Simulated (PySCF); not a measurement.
# Property card for `BNC(C)C`

Species: C₃H₁₀BN.
SMILES with atom numbers: `[BH2:1][NH:2][CH:3]([CH3:4])[CH3:5]` (hydrogens: H6, H7 on B1; H8 on N2; H9 on C3; H10, H11, H12 on C4; H13, H14, H15 on C5)

Structural features include: three-coordinate boron.

**PBE0-D3(BJ)/def2-SVP geometry optimisation, gas phase (PySCF)**

```yaml
Point_group: Cs
Rotational_constants_A_B_C: 7.519, 3.611, 2.782 GHz
```

**CAM-B3LYP/def2-SVPD ground state, ΔSCF and vertical TDDFT (core frozen in the response) (PySCF)**

```yaml
Dipole_moment: 2.07 D
HOMO_energy: -9.27 eV
LUMO_energy: 1.15 eV
HOMO–LUMO_gap: 10.42 eV
Lowest_singlet_excitation: 7.23 eV (171 nm, f = 0.000)
Strongest_line_among_the_10_lowest_singlet_transitions: S3 at 7.59 eV (163 nm, f = 0.299)
Lowest_triplet_excitation_Tamm–Dancoff: 5.70 eV
Static_isotropic_polarisability: 62.8 au
Vertical_ionisation_energy: 10.02 eV
Electronic_spatial_extent_⟨r²⟩_about_the_centre_of_nuclear_charge: 515 bohr²
```

**PBE0/pcSseg-1 ground state and GIAO shieldings, non-relativistic (PySCF)**

```yaml
Lowest_Hirshfeld_atomic_charge: -0.15 e on N2
Highest_Hirshfeld_atomic_charge: +0.12 e on H8
13C_chemical_shifts_computed_TMS_as_zero_by_class: 54.3 (C3), 27.9 (C4/C5) ppm
1H_chemical_shifts_computed_TMS_as_zero_by_class: 4.66 (H6/H7), 4.33 (H8), 3.23 (H9), 1.15 (H10/H11/H12/H13/H14/H15) ppm
Isotropic_shieldings_of_nuclei_other_than_C_and_H_by_class: 65 (B1), 91 (N2) ppm
Mayer_bond_orders_between_heavy_atoms: B1–N2 1.40, N2–C3 0.91, C3–C4 1.03, C3–C5 1.03
```

B3LYP/pcJ-1 indirect spin-spin coupling, non-relativistic, gas phase; spin–dipole term left out for some pairs (PySCF):

```yaml
Largest_of_the_computed_one-bond_spin–spin_couplings_means_over_like_bonds: 13C–1H +141.0 (C3–H9), 11B–1H +140.9 (B1–H6 and 1 like it), 13C–1H +132.5 (C4–H10 and 5 like it), 15N–1H -80.8 (N2–H8), 13C–13C +38.0 (C3–C4 and 1 like it), 15N–11B -29.6 (N2–B1), 15N–13C -10.1 (N2–C3) Hz
```

Monoisotopic mass (most abundant isotopes): 71.0906 u.

The dipole equals about 6.9 × 10⁻³⁰ C·m (1 D = 3.33564 × 10⁻³⁰ C·m). S1 lies 3.19 eV below the HOMO–LUMO gap; its leading configuration is HOMO−1→LUMO+1, weight 0.95. In wavenumbers S1 is 58300 cm⁻¹ (1 eV = 8065.54 cm⁻¹). The rotational constants make it an asymmetric top with κ = (2B − A − C)/(A − C) = -0.65, nearer the prolate limit (−1).

 NMR classes are plain means over equivalent atoms (diastereotopic ones count apart unless rotation or inversion swaps them), as if these changed places fast; in this geometry the members of some classes differ.

The values belong to the conformer `[BH2:1][NH:2][CH:3]([CH3:4])[CH3:5]`: B1–N2–C3–C4 117°.

Wall-clock times with 15 atoms in the input: PBE0/pcSseg-1 NMR shielding, 16 s; B3LYP/pcJ-1 indirect spin-spin coupling, 42 s; PBE0-D3(BJ)/def2-SVP geometry optimisation, 48 s; TDDFT CAM-B3LYP/def2-SVPD, 91 s. They ran on one thread of Arm Neoverse V2. The times give a sense of scale, and aren't a controlled comparison. The hosts were shared with other jobs, which can slow a run.
